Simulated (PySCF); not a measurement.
F₂Sn, charge +1, doublet, geometry from GFN2-xTB (such geometries of metal compounds can be far from the true shape) (a state made from the parent by changing its charge; the spin is typed, not shown lowest) (core potentials on Sn).

PySCF was given this input:
```python
from pyscf import gto, scf, dft

mol = gto.M(
    atom='''
Sn    0.000000    0.000000    0.000000
F    -0.000000   -0.000000   -2.208865
F     0.000000    0.000000    2.208865
''',
    basis='def2-svp',
    ecp={'Sn': 'def2-svp'},
    charge=1,
    spin=1,
    verbose=4,
)

mf = dft.UKS(mol)
mf.xc = 'r2scan'
mf.kernel()
```

**Question.** What is the computed Mulliken (on the basis functions themselves) charges in atom order (PySCF with R2SCAN/def2-SVP)?

**Answer.** Sn1 1.44, F2 -0.22, F3 -0.22

**Question.** What nuclear repulsion energy does R2SCAN/def2-SVP give?

**Answer.** 104.5722 Eh

**Question.** Give the HOMO energy at the level R2SCAN/def2-SVP.

**Answer.** -15.24 eV

**Question.** Estimate the total energy that R2SCAN/def2-SVP returns for this input.

**Answer.** -413.4525 Eh

**Question.** Give the number of basis functions at the level R2SCAN/def2-SVP.

**Answer.** 54

These values belong to the state on which the SCF converged, which isn't shown to be the lowest.
